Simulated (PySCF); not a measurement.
4-(methylsulfonyl)phenol, C$_{7}$H$_{8}$O$_{3}$S

Geometry:
```json
{"atom": "C1", "x (Å)": "2.860", "y (Å)": "0.595", "z (Å)": "-0.104"}
{"atom": "S2", "x (Å)": "1.963", "y (Å)": "-0.885", "z (Å)": "0.341"}
{"atom": "O3", "x (Å)": "2.126", "y (Å)": "-1.832", "z (Å)": "-0.760"}
{"atom": "O4", "x (Å)": "2.357", "y (Å)": "-1.231", "z (Å)": "1.705"}
{"atom": "C5", "x (Å)": "0.264", "y (Å)": "-0.370", "z (Å)": "0.376"}
{"atom": "C6", "x (Å)": "-0.514", "y (Å)": "-0.505", "z (Å)": "-0.771"}
{"atom": "C7", "x (Å)": "-1.846", "y (Å)": "-0.108", "z (Å)": "-0.741"}
{"atom": "C8", "x (Å)": "-2.397", "y (Å)": "0.416", "z (Å)": "0.436"}
{"atom": "O9", "x (Å)": "-3.677", "y (Å)": "0.814", "z (Å)": "0.517"}
{"atom": "C10", "x (Å)": "-1.607", "y (Å)": "0.531", "z (Å)": "1.588"}
{"atom": "C11", "x (Å)": "-0.279", "y (Å)": "0.133", "z (Å)": "1.559"}
{"atom": "H12", "x (Å)": "2.530", "y (Å)": "0.934", "z (Å)": "-1.094"}
{"atom": "H13", "x (Å)": "3.917", "y (Å)": "0.296", "z (Å)": "-0.129"}
{"atom": "H14", "x (Å)": "2.695", "y (Å)": "1.363", "z (Å)": "0.662"}
{"atom": "H15", "x (Å)": "-0.074", "y (Å)": "-0.938", "z (Å)": "-1.672"}
{"atom": "H16", "x (Å)": "-2.469", "y (Å)": "-0.213", "z (Å)": "-1.634"}
{"atom": "H17", "x (Å)": "-4.116", "y (Å)": "0.672", "z (Å)": "-0.329"}
{"atom": "H18", "x (Å)": "-2.063", "y (Å)": "0.924", "z (Å)": "2.499"}
{"atom": "H19", "x (Å)": "0.345", "y (Å)": "0.188", "z (Å)": "2.454"}
```

Method used: TDDFT CAM-B3LYP/aug-cc-pVDZ excited states, vertical, gas phase (PySCF 2.14.0). Geometry: PBE0-D3(BJ)/def2-SVP.

(1) How strongly do the lowest singlets absorb one photon, and two photons of half the energy?

Results:

(1) δ for parallel linear polarisation; σ at the peak of a Lorentzian of half width 0.1 eV, single beam; Ω is circular over linear.
| state | E (eV) | f | photon λ (nm) | δ (au) | σ (GM) | Ω | main |
| --- | --- | --- | --- | --- | --- | --- | --- |
| S1 | 5.16 | 0.011 | 480 | <0.1 | 0.00 | – | HOMO→LUMO+2 0.71, HOMO−1→LUMO+1 0.20 |
| S2 | 5.68 | 0.179 | 437 | 114 | 1.34 | 0.73 | HOMO→LUMO+1 0.62, HOMO→LUMO 0.18 |
| S3 | 5.91 | 0.001 | 419 | 1.5 | 0.02 | 1.38 | HOMO→LUMO 0.67, HOMO→LUMO+1 0.20 |
| S4 | 6.51 | 0.005 | 381 | 10.4 | 0.16 | 0.87 | HOMO−2→LUMO+1 0.69, HOMO−2→LUMO 0.18 |
| S5 | 6.59 | 0.283 | 376 | 3.4 | 0.05 | 1.45 | HOMO−1→LUMO+1 0.49, HOMO→LUMO+2 0.23 |
| S6 | 6.66 | 0.007 | 373 | 8.44 | 0.14 | 1.44 | HOMO→LUMO+3 0.64, HOMO→LUMO+5 0.13 |

Among these, the strongest one-photon state is S5, the strongest two-photon state S2, with a dipole change of 1.5 D (relaxed, norm of the difference vector).

Cost: the PySCF run behind this (19 atoms in its input) took 99 s on one thread of AMD EPYC 9R45. The host was shared with other jobs.
